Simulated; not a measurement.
Calculated with an electronic-structure code (gas phase, PBE0-D4/def2-TZVP geometries, no zero-point term in ΔE). CCSD(T)/CBS adds triple-zeta CCSD(T) − MP2 to the extrapolated MP2 energy (def2 sets, frozen cores). This one scheme is used for every species. Functionals use def2-TZVPP. B3LYP here is the variant with VWN-RPA as its local correlation; programs differ in this. For Ga outer-core shells are correlated without core-valence functions, which leaves a few kJ/mol of doubt a bond. Scalar relativity is left out up to krypton. One conformer a species, not always the lowest. Close contacts that the SMILES don't draw, and that count in the energies: Ga···S 2.78 Å in `C[SiH](S)[GaH2]`.

Reaction (cleavage of the Si–Ga bond): `C[SiH](S)[GaH2]` + `N[SiH3]` → `C[SiH](S)N[SiH3]` + `[GaH3]`

(1) Is it downhill or uphill in electronic energy at CCSD(T)/CBS, and by how much? (An estimate is asked.)

(2) What do these levels give: PBE0-D4, B3LYP-D4, ωB97X-V, PBE, MP2/def2-QZVPP, CCSD/CBS(def2)? (An estimate is asked.)

Largest T1 diagnostic among the species: 0.013.

## Answers

(1) The calculation gave: Downhill: ΔE = -53.1 kJ/mol.

(2) Computed: PBE0-D4 -42.5, B3LYP-D4 -56.3, ωB97X-V -61.1, PBE -27.9, MP2/def2-QZVPP -59.2, CCSD/CBS(def2) -58.0 kJ/mol.

In def2-TZVPP, CCSD(T) changes the Hartree–Fock value by +30.4 kJ/mol (the triples alone add +5.0 kJ/mol) and MP2 changes it by +26.6 kJ/mol. The D4 term adds −5.0 kJ/mol with B3LYP and −3.2 kJ/mol with PBE0; it sums over pairs of atoms, weighted by their polarisabilities, and B3LYP, whose exchange is more repulsive, gets the larger term. From PBE to PBE0 (25 % exact exchange), in def2-TZVPP and without D4, ΔE moves by −11.5 kJ/mol.

Wall times of runs on species here (4 to 14 atoms): PBE0-D4/def2-TZVPP single point (4 runs), 0.6 to 3.6 s each on 2 to 4 threads, plus one NVIDIA H100 GPU for one of the runs; PBE0-D4/def2-TZVP relaxation (4 runs), 2.3 s to 1.8 min each on 2 to 4 threads, plus one NVIDIA H100 GPU for one of the runs. They ran on AMD EPYC 7R13 or Arm Neoverse V2 (where recorded). Some hosts and some GPUs were shared, and the program was a development build.
